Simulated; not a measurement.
Reactions of `C[O][GeH]([OH])[Cl]`.

Program: an electronic-structure code. Geometries: PBE0-D4/def2-TZVP. ΔE: electronic, gas phase. CCSD(T)/CBS adds triple-zeta CCSD(T) − MP2 to the extrapolated MP2 energy (def2 sets, frozen cores). This one scheme is used for every species, atoms too. Open shells (•) are unrestricted, without spin–orbit coupling. For Ge, Se outer-core shells are correlated without core-valence functions, so the limit isn't a true one: a few kJ/mol of doubt a bond, and 10 to 20 or more in all where bonds break to atoms. Scalar relativity is left out up to krypton. Each species was taken in one conformer, which may not be the lowest.

(1) Order these by ΔE at CCSD(T)/CBS, lowest first. (Best estimate.)
A. `C[O][GeH]([OH])[Cl]` + H₂Se → `C[O][GeH]([Cl])[SeH]` + H₂O
B. `C[O][GeH]([OH])[Cl]` + CH₄ → `[CH3][GeH]([OH])[Cl]` + CH₃OH
C. `C[O][GeH]([OH])[Cl]` + `[NH2][AlH][OH]` → `[CH3][Al]([NH2])[OH]` + `[OH][GeH]([OH])[Cl]`
D. `C[O][GeH]([OH])[Cl]` + H• → `C[O][Ge]([OH])[Cl]`• + H₂
E. `C[O][GeH]([OH])[Cl]` + NH₃ → `C[O][GeH]([NH2])[Cl]` + H₂O

Largest T1 diagnostic: 0.015, for `C[O][Ge]([OH])[Cl]`•.

Results:

(1) C (-100.6 kJ/mol), D (-82.0 kJ/mol), A (-24.7 kJ/mol), E (+24.8 kJ/mol), B (+50.0 kJ/mol).

Wall times of runs on species here: PBE0-D4/def2-TZVP vibrational analysis (11 runs), 0.15 s to 3.1 min each. They ran on 2 to 4 threads of various AMD EPYC, Arm Neoverse and Intel Xeon processors (where recorded). Some shared hosts; development build.
